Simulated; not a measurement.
Program: an electronic-structure code.

Input:

```yaml
crystal:
  periodic: [false, false, false]
  atoms:
    - { symbol: Al, position_ang: [-0.629502, -0.448569, -0.525029] }
    - { symbol: Si, position_ang: [1.052775, -1.278772, 1.03112] }
    - { symbol: Cl, position_ang: [-0.295649, -0.774804, -2.614366] }
    - { symbol: Cl, position_ang: [-2.678563, -0.572572, 0.080745] }
    - { symbol: H, position_ang: [0.029798, 1.971423, 0.283733] }
    - { symbol: "N", position_ang: [-0.455853, 1.584189, -0.527767] }
    - { symbol: H, position_ang: [2.44519, -0.904404, 0.604992] }
    - { symbol: H, position_ang: [0.869165, -0.689867, 2.40288] }
    - { symbol: H, position_ang: [1.022635, -2.768194, 1.183881] }
    - { symbol: H, position_ang: [0.035021, 1.891503, -1.370538] }
    - { symbol: H, position_ang: [-1.395118, 1.990168, -0.54965] }
magnetization:
  spin_polarized: true
  initial_magnetization: 1
basis:
  gaussian: { orbitals: def2-SVP }
hamiltonian:
  xc: pbe0
  dispersion: d4
neb:
  order_check: false
  images: 3
  f_tol: 0.05
  max_iterations: 8
  climbing: true
  final_atoms:
    - { symbol: Al, position_ang: [-0.91369894, 0.14469591, -0.85752692] }
    - { symbol: Si, position_ang: [1.20058061, -1.06952908, 1.22730573] }
    - { symbol: Cl, position_ang: [0.22709758, -1.04393013, -2.17770528] }
    - { symbol: Cl, position_ang: [-2.39812574, -0.77768459, 0.31929328] }
    - { symbol: H, position_ang: [0.49685377, 0.12399801, 0.6104063] }
    - { symbol: "N", position_ang: [-0.95133806, 1.8884288, -1.08716643] }
    - { symbol: H, position_ang: [2.59649601, -1.03759092, 0.71475522] }
    - { symbol: H, position_ang: [1.15350425, -0.82725757, 2.69592715] }
    - { symbol: H, position_ang: [0.49971488, -2.32324965, 0.86227395] }
    - { symbol: H, position_ang: [-0.35727417, 2.39836809, -1.73057441] }
    - { symbol: H, position_ang: [-1.55391119, 2.52385213, -0.57698759] }
  initial_path:
    images:
      - { positions_ang: [[-0.629502, -0.448569, -0.525029], [1.052775, -1.278772, 1.03112], [-0.295649, -0.774804, -2.614366], [-2.678563, -0.572572, 0.080745], [0.029798, 1.971423, 0.283733], [-0.455853, 1.584189, -0.527767], [2.44519, -0.904404, 0.604992], [0.869165, -0.689867, 2.40288], [1.022635, -2.768194, 1.183881], [0.035021, 1.891503, -1.370538], [-1.395118, 1.990168, -0.54965]] }
      - { positions_ang: [[-0.80918454, -0.48524673, -0.71006955], [1.00506259, -1.07821338, 0.99480333], [-0.31458103, -0.92327235, -2.67457016], [-2.75069557, -0.7358063, -0.0137422], [0.09785262, 1.29631132, 0.2179254], [-0.44904567, 1.599752, -0.52146117], [2.39940031, -0.79366198, 0.56695033], [0.89149775, -0.47400481, 2.34941768], [0.95705247, -2.5412466, 1.22625585], [0.13089499, 2.01603368, -1.21716435], [-1.1583549, 2.11945615, -0.21834416]] }
      - { positions_ang: [[-0.98886708, -0.52192447, -0.89511009], [0.95735019, -0.87765475, 0.95848667], [-0.33351307, -1.0717407, -2.73477433], [-2.82282815, -0.8990406, -0.1082294], [0.16590723, 0.62119965, 0.15211779], [-0.44223835, 1.615315, -0.51515533], [2.35361062, -0.68291996, 0.52890866], [0.91383051, -0.25814261, 2.29595536], [0.89146993, -2.31429921, 1.2686307], [0.22676897, 2.14056435, -1.0637907], [-0.92159181, 2.24874429, 0.11296168]] }
      - { positions_ang: [[-0.95128301, -0.18861428, -0.87631851], [1.0789654, -0.97359192, 1.0928962], [-0.05320774, -1.05783541, -2.4562398], [-2.61047694, -0.8383626, 0.10553194], [0.3313805, 0.37259883, 0.38126205], [-0.6967882, 1.7518719, -0.80116088], [2.47505331, -0.86025544, 0.62183194], [1.03366738, -0.54270009, 2.49594125], [0.69559241, -2.31877443, 1.06545232], [-0.0652526, 2.26946622, -1.39718256], [-1.2377515, 2.38629821, -0.23201295]] }
      - { positions_ang: [[-0.91369894, 0.14469591, -0.85752692], [1.20058061, -1.06952908, 1.22730573], [0.22709758, -1.04393013, -2.17770528], [-2.39812574, -0.77768459, 0.31929328], [0.49685377, 0.12399801, 0.6104063], [-0.95133806, 1.8884288, -1.08716643], [2.59649601, -1.03759092, 0.71475522], [1.15350425, -0.82725757, 2.69592715], [0.49971488, -2.32324965, 0.86227395], [-0.35727417, 2.39836809, -1.73057441], [-1.55391119, 2.52385213, -0.57698759]] }
```

Command:

```bash
$ dft run input.yaml --threads 2 --pin off --max-ram 3072MiB --backend cpu --events-out ev --progress --plain --runs-dir out
```

Q: Does this input run?

A: The input was rejected before any iteration.

```
Error: a molecule whose nuclei and cores have a total charge of 74 cannot have a net charge of 0 together with 1 unpaired electrons
```

The PBE0-D4/def2-SVP path search behind this (11 atoms in its input) lasted 0.03 s of wall time on 2 threads of Arm Neoverse V1. The host was shared, and the program was a development build.
